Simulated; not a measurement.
All-electron atom: the molybdenum ion Mo4+ in [Kr] 4d2.

Calculated with a radial shooting solver on a logarithmic mesh with Libxc functionals: Dirac Kohn-Sham, LDA (Slater exchange, Perdew-Wang correlation), spin-unpolarised, spherical densities, finite nucleus; open shells fill j = l - 1/2 first; Fermi nuclear charge, rms radius 4.4091 fm.

Energy parts (hartree):
| part | energy |
|---|---|
| total | -4041.66826 |
| kinetic | 4189.82812 |
| electron-nucleus | -9702.12867 |
| Hartree | 1588.57044 |
| exchange-correlation | -117.93815 |

Orbitals (lengths in bohr, moments of r in powers of bohr):
| orbital | occ. | eigenvalue (hartree) | <r^4> |
|---|---|---|---|
| 1s1/2 | 2 | -728.8771 | 7.235e-06 |
| 2s1/2 | 2 | -104.5041 | 0.001339 |
| 2p1/2 | 2 | -96.35058 | 0.0008879 |
| 2p3/2 | 4 | -92.44149 | 0.0009940 |
| 3s1/2 | 2 | -19.25133 | 0.06930 |
| 3p1/2 | 2 | -16.14700 | 0.07161 |
| 3p3/2 | 4 | -15.50205 | 0.07871 |
| 3d3/2 | 4 | -9.99353 | 0.08183 |
| 3d5/2 | 6 | -9.87118 | 0.08436 |
| 4s1/2 | 2 | -4.08813 | 2.658 |
| 4p1/2 | 2 | -3.18012 | 3.812 |
| 4p3/2 | 4 | -3.08048 | 4.163 |
| 4d3/2 | 2 | -1.71375 | 11.77 |
| 4d5/2 | 0 | -1.70170 | 12.07 |

The highest occupied level is 4d3/2 at -46.634 eV. Summed over all electrons, <r^2> = 21.70 bohr^2, which gives a Langevin (diamagnetic) susceptibility term of -17.2 x 10^-6 cm^3/mol. The density falls to 0.001 e/bohr^3 at r = 3.03 bohr. For comparison, the ionisation energy in NIST's Atomic Spectra Database is 54.42 eV (semi-empirical). In exact Kohn-Sham theory the highest level is minus the ionisation energy, but local and semilocal functionals leave it too shallow, through self-interaction and a potential that decays too fast; potentials with the right tail come closer.

Beside tabulated values, note that spin-unpolarised runs miss the spin-polarisation part of the exchange energy of open shells.

Cost: the run behind this took 0.14 s on one thread of Arm Neoverse N1. The host was shared with other jobs.
